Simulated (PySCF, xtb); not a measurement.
Sn(H)3(NCO) (CH₃NOSn), SMILES O=C=[N][SnH3].

GFN2-xTB (xtb) at its own geometry gives an orbital gap of 6.37 eV and a dipole moment of 3.79 D.

Coordinates come from a PBE0-D3(BJ)/def2-SVP optimisation. The def2 effective core potentials stand for the cores of Sn; spin–orbit coupling is left out.

### Question
What does HF/def2-TZVPD in PySCF give? (An estimate is asked for; the answer gives what the named calculation found.)

### Answer
gap 12.71 eV (levels -11.48 and 1.23 eV), dipole 4.24 D.
